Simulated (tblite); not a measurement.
Input of a run (GFN2-xTB geometry optimisation, gas phase (tblite 0.8.0)), started from a force field or distance geometry:
```
{"job": {"kind": "relax", "xc": "GFN2-xTB", "basis": "xTB"}, "charge": 0, "multiplicity": 2}
F      2.781000    -1.343700     0.097100
C      2.226600    -0.100400    -0.101100
F      2.743700     0.344800    -1.269800
F      2.781800     0.695100     0.863600
C      0.728700    -0.110300    -0.060000
C      0.038000    -1.085000    -0.797100
C     -1.349300    -1.106000    -0.814500
C     -2.065600    -0.145800    -0.097500
C     -1.393900     0.830000     0.623200
C     -0.007200     0.856100     0.642500
H     -1.869800    -1.879300    -1.380600
H     -3.162600    -0.172000    -0.112800
H     -1.967500     1.584200     1.183100
H      0.515400     1.631800     1.201600
```

Output (eV, eV/Å):
```
step      E/eV     max force
  0    -846.72620    2.017
  1    -846.81474    0.547
  2    -846.83351    0.305
  3    -846.84312    0.184
  4    -846.84535    0.105
  5    -846.84681    0.105
  6    -846.84787    0.098
  7    -846.84870    0.080
  8    -846.84912    0.056
  9    -846.84935    0.048
 10    -846.84954    0.039
 11    -846.84967    0.022
 12    -846.84972    0.012
 13    -846.84973    0.007
```

Q: Summarise the run.

A: The energy falls by 2.8 kcal/mol over 13 L-BFGS steps, the largest force on an atom goes from 2.02 to 0.007 eV/Å, and the atoms move by 0.028 Å rms after alignment. The bond that changes most is C5–C6 (ends: carbon bonded to 3 C; carbon bonded to 2 C), which shortens by 0.037 Å. Bonds longer at the end by more than 0.005 Å: 0 of 14; shorter: 10. Among the angles that change most is C5–C6–C7, from 120.6° to 124.6°. The energy never rose by more than 1e-5 eV on the way. The first step brought 72 % of the lowering.

Q: What are the final bond lengths?

A: F1–C2 1.342 Å, C2–F3 1.347 Å, C2–F4 1.342 Å, C2–C5 1.502 Å, C5–C6 1.367 Å, C6–C7 1.361 Å, C7–C8 1.395 Å, C8–C9 1.385 Å, C9–C10 1.382 Å, C5–C10 1.398 Å, C7–H11 1.079 Å, C8–H12 1.080 Å, C9–H13 1.080 Å, C10–H14 1.080 Å. Numbering counts from 1 in the input's order; the species is `C(F)(F)(c1cccc[c]1)F` [radical].

The run took under 0.1 s wall on an Arm Neoverse V2 with one thread, no GPU, shared host with 96 logical CPUs at a one-minute load of 11.

Its lowest GFN2-xTB frequency is 7 cm⁻¹, too small to tell a flat minimum from a shallow saddle.

The values belong to the conformer `[F:1][C:2]([F:3])([F:4])[c:5]1[c:6][cH:7][cH:8][cH:9][cH:10]1`: F1–C2–C5–C6 -46°.

All values are computed, not measured.
